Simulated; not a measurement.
Reactions of `BB(C)C[SiH3]`.

Calculated with an electronic-structure code (gas phase, PBE0-D4/def2-TZVP geometries, no zero-point term in ΔE). CCSD(T)/CBS adds triple-zeta CCSD(T) − MP2 to the extrapolated MP2 energy (def2 sets, frozen cores). This one scheme is used for every species. Triplets are unrestricted, without spin–orbit coupling. def2 core potentials past Kr. For I outer-core shells are correlated without core-valence functions, which leaves a few kJ/mol of doubt a bond. One conformer a species, not always the lowest.

| reaction | CCSD(T)/CBS(def2) (kJ/mol) |
| --- | --- |
| `BB(C)C[SiH3]` + H₂ → `BBC[SiH3]` + CH₄ | -23 |
| `BB(C)C[SiH3]` → `BBC[SiH3]` + `[CH2]` (triplet) | 480 |
| `BB(C)C[SiH3]` + H₂O → `BB(C)O` + `C[SiH3]` | ? |
| `BB(C)C[SiH3]` + H₂ → `BBC` + `C[SiH3]` | -3 |
| `BB(C)C[SiH3]` + HCl → `BB(C)CCl` + SiH₄ | ? |
| `BB(C)C[SiH3]` + HCl → `BB(C)Cl` + `C[SiH3]` | -83 |
| `BB(C)C[SiH3]` → `CCBB[SiH3]` | 70 |
| `BB(C)C[SiH3]` + `OC(Cl)I` → `COC(Cl)I` + `BBC[SiH3]` | 92 |
| `BB(C)C[SiH3]` + NH₃ → `CB(N)C[SiH3]` + BH₃ | ? |
| `BB(C)C[SiH3]` + CH₄ → `CB(C)C[SiH3]` + BH₃ | -10 |

Task: Fill in the missing values. (An estimate is asked.)

Result: Computed: `BB(C)C[SiH3]` + H₂O → `BB(C)O` + `C[SiH3]`: -105.5 kJ/mol; `BB(C)C[SiH3]` + HCl → `BB(C)CCl` + SiH₄: +73.2 kJ/mol; `BB(C)C[SiH3]` + NH₃ → `CB(N)C[SiH3]` + BH₃: -136.6 kJ/mol.

Largest T1 diagnostic: 0.013, for `CCBB[SiH3]`.

Wall times of runs on species here (2 to 16 atoms): PBE0-D4/def2-TZVP relaxation (20 runs), 0.15 s to 2.2 min each; PBE0-D4/def2-TZVP vibrational analysis (18 runs), 0.15 s to 4.9 min each. They ran on 2 to 4 threads of various AMD EPYC, Arm Neoverse and Intel Xeon processors (where recorded). Some hosts were shared, and the program was a development build.
